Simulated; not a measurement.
Computed with an electronic-structure code on PBE0-D4/def2-TZVP structures; ΔE is electronic, products minus reactants. CCSD(T)/CBS adds triple-zeta CCSD(T) − MP2 to the extrapolated MP2 energy (def2 sets, frozen cores). This one scheme is used for every species. Functionals use def2-TZVPP. B3LYP here is the variant with VWN-RPA as its local correlation; programs differ in this. def2 core potentials past Kr. For Sn outer-core shells are correlated without core-valence functions, which leaves a few kJ/mol of doubt a bond. One conformer a species, not always the lowest.

Reaction (redistribution): `COB(S)Cl` + `CC[SiH2][SnH3]` → `COB(C)S` + `ClC[SiH2][SnH3]`

```tsv
level	ΔE (kcal/mol)
PBE-D4	23.0
PBE	23.0
r2SCAN	23.8
B3LYP	23.2
CCSD(T)/def2-TZVPP	23.9
MP2/def2-QZVPP	24.6
MP2/CBS(def2)	24.3
CCSD/CBS(def2)	23.2
```

Question: What does CCSD(T)/CBS give? (Best estimate.)

Answer: Computed: +23.2 kcal/mol. The listed levels differ from it by -0.2, -0.2, 0.6, 0.0, 0.7, 1.4, 1.1, 0.0 kcal/mol.

Largest T1 diagnostic among the species: 0.012.

CCSD(T)/CBS has its own doubt, a few kJ/mol and more with outer-core shells, so smaller differences from it don't rank the levels.

Wall times of runs on species here: PBE0-D4/def2-TZVP vibrational analysis (2 runs), 1.9 to 4.1 min each. They ran on 4 threads of AMD EPYC 9B14 (where recorded). Some shared hosts; development build.
